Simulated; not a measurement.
Relaxation path of ethylmethylamine (intended: SMILES CCNC) (positions of C2 and N3 exchanged). Method: B3LYP (VWN5)-D3(BJ)/def2-TZVP, restricted as run.

```xyz
13

C     -1.8491    -0.0224     0.2431
C      0.5046     0.6137     0.0900
N     -0.4490    -0.4487    -0.1744
C      1.8616     0.2563    -0.2606
H     -2.1268     0.8910    -0.2761
H     -2.5676    -0.8008     0.0020
H     -1.8872     0.1655     1.3146
H     -0.1771    -1.3905     0.3389
H     -0.4271    -0.6428    -1.2522
H      0.4609     0.8638     1.0752
H      2.5234     1.0850    -0.0146
H      1.9089     0.0814    -1.3360
H      2.2246    -0.6515     0.2499
```
Charge 0, spin multiplicity 1.

Energy above the end point at the optimiser's evaluations (trial steps that it rejected included):

```
evaluation  kcal/mol
----------  --------
1              11.45
2               1.46
3               0.33
4               0.27
5               0.36
6               0.02
7               0.00
8               0.00
9               0.00
10              0.00
```

Distances along the way (Å):

```json
[
 {"evaluation": "1", "C1–C2": "2.44", "C2–H8": "2.13", "C2–H9": "2.06", "N3–C4": "2.42"},
 {"evaluation": "2", "C1–C2": "2.47", "C2–H8": "2.18", "C2–H9": "2.04", "N3–C4": "2.40"},
 {"evaluation": "4", "C1–C2": "2.51", "C2–H8": "2.20", "C2–H9": "2.05", "N3–C4": "2.43"},
 {"evaluation": "6", "C1–C2": "2.50", "C2–H8": "2.18", "C2–H9": "2.05", "N3–C4": "2.42"},
 {"evaluation": "8", "C1–C2": "2.50", "C2–H8": "2.18", "C2–H9": "2.05", "N3–C4": "2.42"},
 {"evaluation": "10", "C1–C2": "2.50", "C2–H8": "2.18", "C2–H9": "2.05", "N3–C4": "2.42"}
]
```

Outcome: it keeps the bonding that the shown geometry already has, which is not the intended one; minimum (C1). Another start of this set ends 62.2 kcal/mol lower at this level (the intended structure, SMILES CCNC; C1).
